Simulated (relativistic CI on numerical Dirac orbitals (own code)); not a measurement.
# Inner-shell lines of Rg¹⁰⁰⁺

These numbers are calculated, not measured: Dirac-Coulomb-Breit CI, orbitals from a KLI potential per configuration, model QED, valence Slater integrals scaled by 0.85 (own radial code, finite nucleus).

Configuration list (outside the closed core 1s2 2p6): 2s2 3s, 2s 3s 3p, 2s 3s 4p, 2s2 3p, 2s 3p 4p, 2s 3p2. Levels of other configurations are missing.

The table holds the strongest lines. The upper levels have an inner-shell vacancy. Auger decay, open to those above the ionisation limit, is not computed, and radiative decays to configurations outside the model are missing too. Absolute energies can be off by a few tenths of a per cent, and at this charge the scaling can make term splittings too narrow, so close lines can change order. LS names give the leading component, which can be well under half, for lower levels too. Brackets number the levels in order of energy.

| λ (Å) | Upper | Lower | A (s⁻¹) | gA (s⁻¹) |
| --- | --- | --- | --- | --- |
| 0.420046 | 2s 3s 3p 4P°_1/2 [4] | 2s2 3s 2S_1/2 [1] | 1.31e+15 | 2.62e+15 |
| 0.419825 | 2s 3s 3p 4P°_3/2 [5] | 2s2 3s 2S_1/2 [1] | 3.20e+15 | 1.28e+16 |
| 0.419645 | 2s 3p2 4P_1/2 [7] | 2s2 3p 2P°_1/2 [2] | 5.05e+15 | 1.01e+16 |
| 0.419584 | 2s 3p2 4P_3/2 [12] | 2s2 3p 2P°_3/2 [3] | 2.17e+15 | 8.66e+15 |
| 0.419475 | 2s 3p2 2D_5/2 [13] | 2s2 3p 2P°_3/2 [3] | 3.34e+15 | 2.00e+16 |
| 0.419455 | 2s 3p2 2P_1/2 [14] | 2s2 3p 2P°_3/2 [3] | 3.37e+15 | 6.73e+15 |
| 0.419242 | 2s 3p2 2D_3/2 [15] | 2s2 3p 2P°_3/2 [3] | 1.21e+15 | 4.83e+15 |
| 0.418831 | 2s 3s 3p 2P°_1/2 [6] | 2s2 3s 2S_1/2 [1] | 2.16e+15 | 4.33e+15 |
| 0.381666 | 2s 3p2 2P_1/2 [14] | 2s2 3p 2P°_1/2 [2] | 1.74e+15 | 3.48e+15 |
| 0.381536 | 2s 3s 3p 2P°_3/2 [9] | 2s2 3s 2S_1/2 [1] | 1.49e+15 | 5.98e+15 |
| 0.38149 | 2s 3p2 2D_3/2 [15] | 2s2 3p 2P°_1/2 [2] | 1.61e+15 | 6.42e+15 |
| 0.381345 | 2s 3p2 4P_5/2 [16] | 2s2 3p 2P°_3/2 [3] | 4.42e+14 | 2.65e+15 |
| 0.38116 | 2s 3p2 2P_3/2 [17] | 2s2 3p 2P°_3/2 [3] | 2.58e+15 | 1.03e+16 |
| 0.381158 | 2s 3s 3p 2P°_1/2 [10] | 2s2 3s 2S_1/2 [1] | 1.53e+15 | 3.07e+15 |
| 0.380899 | 2s 3p2 2S_1/2 [18] | 2s2 3p 2P°_3/2 [3] | 1.30e+15 | 2.60e+15 |
| 0.380733 | 2s 3s 3p 2P°_3/2 [11] | 2s2 3s 2S_1/2 [1] | 2.17e+14 | 8.68e+14 |
| 0.320477 | 2s 3p 4p 4D_3/2 [22] | 2s2 3p 2P°_1/2 [2] | 1.17e+15 | 4.67e+15 |
| 0.320196 | 2s 3s 4p 4P°_3/2 [19] | 2s2 3s 2S_1/2 [1] | 1.26e+15 | 5.03e+15 |
| 0.320184 | 2s 3s 4p 4P°_1/2 [20] | 2s2 3s 2S_1/2 [1] | 3.43e+14 | 6.86e+14 |
| 0.320171 | 2s 3p 4p 4P_1/2 [24] | 2s2 3p 2P°_1/2 [2] | 1.03e+15 | 2.07e+15 |
| 0.320007 | 2s 3p 4p 2D_5/2 [33] | 2s2 3p 2P°_3/2 [3] | 1.22e+15 | 7.32e+15 |
| 0.320005 | 2s 3p 4p 4P_3/2 [34] | 2s2 3p 2P°_3/2 [3] | 6.30e+14 | 2.52e+15 |
| 0.319915 | 2s 3p 4p 2P_1/2 [35] | 2s2 3p 2P°_3/2 [3] | 1.23e+15 | 2.46e+15 |
| 0.319891 | 2s 3p 4p 2D_3/2 [36] | 2s2 3p 2P°_3/2 [3] | 6.08e+14 | 2.43e+15 |
| 0.319611 | 2s 3s 4p 2P°_1/2 [21] | 2s2 3s 2S_1/2 [1] | 9.34e+14 | 1.87e+15 |
| 0.310735 | 2s 3p 4p 4P_3/2 [30] | 2s2 3p 2P°_1/2 [2] | 2.69e+14 | 1.08e+15 |
| 0.31072 | 2s 3p 4p 2P_1/2 [31] | 2s2 3p 2P°_1/2 [2] | 9.02e+14 | 1.80e+15 |
| 0.310668 | 2s 3p 4p 2D_3/2 [32] | 2s2 3p 2P°_1/2 [2] | 6.32e+14 | 2.53e+15 |
| 0.31056 | 2s 3s 4p 2P°_3/2 [26] | 2s2 3s 2S_1/2 [1] | 5.91e+14 | 2.36e+15 |
| 0.310527 | 2s 3s 4p 2P°_1/2 [27] | 2s2 3s 2S_1/2 [1] | 9.00e+14 | 1.80e+15 |
| 0.310451 | 2s 3p 4p 2P_3/2 [38] | 2s2 3p 2P°_3/2 [3] | 3.36e+14 | 1.34e+15 |
| 0.310402 | 2s 3p 4p 2P_1/2 [39] | 2s2 3p 2P°_3/2 [3] | 6.71e+14 | 1.34e+15 |
| 0.310378 | 2s 3p 4p 2D_5/2 [40] | 2s2 3p 2P°_3/2 [3] | 8.87e+14 | 5.32e+15 |
| 0.310244 | 2s 3p 4p 2P_3/2 [42] | 2s2 3p 2P°_3/2 [3] | 5.67e+14 | 2.27e+15 |
| 0.310036 | 2s 3s 4p 2P°_3/2 [28] | 2s2 3s 2S_1/2 [1] | 3.20e+14 | 1.28e+15 |

Run time: the calculation behind this took 0.26 s of wall time on one thread (processor not recorded).
